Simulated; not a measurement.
Species: No. Configuration: [Rn] 5f14 7s2. All-electron calculation, scalar-relativistic Kohn-Sham, PBE, spin-polarised, spherical densities, finite nucleus; Fermi nuclear charge, rms radius 5.9 fm (estimated from 0.836 A^(1/3) + 0.57 fm). Program: a radial shooting solver on a logarithmic mesh with Libxc functionals.

Radial electron density D(r) = 4 pi r^2 rho(r):

```
   r/bohr * D(r) (the largest magnitude, 203, reaches the edge; | marks zero)
0.0009338 |         *
 0.001296 |             *
 0.001785 |                  *
 0.002458 |                         *
 0.003386 |                                *
   0.0047 |                                      *
 0.006472 |                                        *
 0.008913 |                                       *
  0.01227 |                                    *
   0.0169 |                                    *
  0.02347 |                                            *
  0.03232 |                                                      *
   0.0445 |                                                    *
  0.06129 |                                            *
  0.08508 |                                                  *
   0.1172 |                                                    *
   0.1613 |                                    *
   0.2222 |                                       *
    0.306 |                                 *
   0.4248 |                *
    0.585 |              *
   0.8056 |          *
    1.109 |     *
     1.54 |  *
    2.121 |*
    2.921 *
    4.022 *
    5.539 *
    7.689 *
    10.59 *
```

D(r) has 5 maxima, at r = 0.00685, 0.0361, 0.103, 0.247, 0.562 bohr, and minima at 0.0145, 0.0643, 0.179, 0.498 bohr, inside which lie 1.80, 10.72, 30.33, 63.29 electrons.

The run behind this took 0.41 s on one thread (processor not recorded).
